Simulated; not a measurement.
The numbers below are computed, except where a source is named.
Neutral oganesson, configuration [Rn] 5f14 6d10 7s2 7p6 (a chosen configuration; the ground configuration is not known). Code: a radial shooting solver on a logarithmic mesh with Libxc functionals. Model: scalar-relativistic Kohn-Sham, TASK exchange with Perdew-Wang LDA correlation, spin-polarised, spherical densities, finite nucleus; meta-GGA in the generalised Kohn-Sham scheme; Fermi nuclear charge, rms radius 6.14 fm (estimated from 0.836 A^(1/3) + 0.57 fm).

Local quantities along the radius. ELF = 1/(1 + alpha^2) is the electron localisation function; alpha = (tau - tau_W)/tau_unif compares the Pauli kinetic energy density with that of the uniform gas (summed over spins). tau is taken from the large components.

| r (bohr) | ELF | alpha |
|---|---|---|
| 0.0004264 | 1.000 | 0.008157 |
| 0.0005825 | 1.000 | 0.01040 |
| 0.0008021 | 1.000 | 0.01381 |
| 0.001096 | 1.000 | 0.01896 |
| 0.001497 | 0.999 | 0.02737 |
| 0.002062 | 0.998 | 0.04265 |
| 0.002817 | 0.995 | 0.07144 |
| 0.003848 | 0.983 | 0.1326 |
| 0.005299 | 0.927 | 0.2809 |
| 0.007239 | 0.719 | 0.6251 |
| 0.00989 | 0.406 | 1.210 |
| 0.01362 | 0.353 | 1.355 |
| 0.01861 | 0.584 | 0.8435 |
| 0.02542 | 0.755 | 0.5690 |
| 0.03501 | 0.652 | 0.7309 |
| 0.04782 | 0.362 | 1.327 |
| 0.06534 | 0.507 | 0.9862 |
| 0.08998 | 0.689 | 0.6718 |
| 0.1229 | 0.404 | 1.215 |
| 0.1679 | 0.507 | 0.9871 |
| 0.2313 | 0.682 | 0.6829 |
| 0.3159 | 0.313 | 1.482 |
| 0.4316 | 0.585 | 0.8424 |
| 0.5944 | 0.559 | 0.8875 |
| 0.812 | 0.447 | 1.112 |
| 1.109 | 0.559 | 0.8885 |
| 1.528 | 0.457 | 1.089 |
| 2.087 | 0.529 | 0.9435 |
| 2.851 | 0.666 | 0.7086 |
| 3.927 | 0.520 | 0.9615 |
| 5.364 | 0.115 | 2.778 |
| 7.329 | 0.004 | 15.23 |

On this mesh the ELF has minima near r = 0.012, 0.048, 0.14, 0.32, 0.81, 1.8 bohr, which separate the shells, and maxima near 0.025 (0.76), 0.090 (0.69), 0.23 (0.68), 0.51 (0.65), 1.1 (0.56), 2.9 (0.67).

Cost: the calculation behind this needed 0.5 s of wall time on one thread (processor not recorded).
